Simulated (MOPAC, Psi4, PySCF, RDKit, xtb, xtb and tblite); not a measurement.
Two geometries of C₄H₁₀O₂Si, SMILES [SiH3]CCC(OC)=O, relaxed at GFN2-xTB with one dihedral held; other torsions can differ between them too.

Structure A

```
17

C      2.8553     0.6979    -0.6391
O      1.8474    -0.2964    -0.7827
C      0.6452     0.0041    -0.2913
O      0.3972     1.0496     0.2574
C     -0.3627    -1.0834    -0.5273
C     -1.5329    -0.9454     0.4354
Si    -2.2097     0.8417     0.5427
H      3.7502     0.2914    -1.1029
H      2.5499     1.6211    -1.1354
H      3.0316     0.9081     0.4175
H      0.1344    -2.0537    -0.4586
H     -0.7121    -0.9660    -1.5578
H     -1.2146    -1.2672     1.4276
H     -2.3208    -1.6304     0.1244
H     -1.7138     1.5716     1.7003
H     -3.6630     0.6710     0.7344
H     -2.0425     1.5337    -0.7338
```

Structure B

```
17

C     -2.8082     0.7489    -0.5856
O     -1.8017    -0.2252    -0.8147
C     -0.6269    -0.0284    -0.1961
O     -0.4169     0.8912     0.5479
C      0.3608    -1.0865    -0.6045
C      0.9441    -0.7160    -1.9713
Si    -0.3704    -0.5500    -3.3435
H     -3.6920     0.4065    -1.1173
H     -2.4883     1.7221    -0.9634
H     -3.0110     0.8372     0.4837
H      1.1483    -1.1418     0.1495
H     -0.1537    -2.0454    -0.6693
H      1.4989     0.2187    -1.8749
H      1.6718    -1.4805    -2.2478
H     -1.0327     0.7535    -3.2952
H      0.3493    -0.6408    -4.6186
H     -1.3346    -1.6435    -3.2507
```

Which is lower in energy at the level Psi4 1.11 with B3LYP-D3(BJ)/def2-SVP // GFN2-xTB, and by how much?

A is lower, by 0.31 kcal/mol (dihedral O2–C3–C5–C6: 160° in A, 80° in B).

E(B) − E(A) in kcal/mol at the other levels, on the same two geometries: GFN2-xTB (xtb and tblite) 0.95; MMFF94 // GFN2-xTB (RDKit) -7.71; B3LYP/def2-SVP // GFN2-xTB (Psi4) 0.93; PBE/def2-SVP // GFN2-xTB (Psi4) 1.28; PBE-D3(BJ)/def2-SVP // GFN2-xTB (Psi4) 0.89; UFF // GFN2-xTB (RDKit) -12.63; PM7, restricted, heats of formation // GFN2-xTB (MOPAC) -2.21; PM6, restricted, heats of formation // GFN2-xTB (MOPAC) -1.51; GFN1-xTB // GFN2-xTB (xtb) 7.97; restricted B3LYP/6-31G*, spherical d, density fitting // GFN2-xTB (PySCF) 1.17; restricted MP2 (frozen core)/6-31G*, spherical d // GFN2-xTB (PySCF) 0.29; restricted Hartree-Fock/3-21G // GFN2-xTB (PySCF) 0.59.
